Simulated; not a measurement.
Basis-set extrapolation for C2H9BOSSi (`CCB(S)O[SiH3]`) (PBE0-D4/def2-TZVP geometry, frozen core). Multiplicity 1, RHF reference.

|  | def2-TZVPP | def2-QZVPP |
| --- | --- | --- |
| HF | -867.218074 | -867.247259 |
| MP2 correlation | -0.985870 | -1.058183 |
| CCSD(T) correlation | -1.094698 | not run |

Energies in hartree. Use E(X) = E(∞) + A·exp(−7.88·√X) for Hartree–Fock and E(X) = E(∞) + B·X^(−2.97) for correlation, with X = 3 and 4, and add CCSD(T) minus MP2 of the smaller set to the MP2 limit.

Task: What is the CCSD(T) energy at the basis-set limit?

Result: HF limit: -867.247259 + (-0.029185) × 0.13774 = -867.25128. MP2 limit: -1.058183 + (-0.072313) × 0.74074 = -1.11175. Higher-order term: -1.094698 − (-0.985870) = -0.10883. Total: -868.47186 hartree, 417.7 kJ/mol below CCSD(T)/def2-TZVPP.

Wall times of runs on this molecule (15 atoms): PBE0-D4/def2-TZVPP single point, 2 s; PBE0-D4/def2-TZVP relaxation, 23 s. They ran on one NVIDIA H100 GPU, with 2 threads of AMD EPYC 7R13. The hosts and some GPUs were shared with other jobs. The program was a development build.
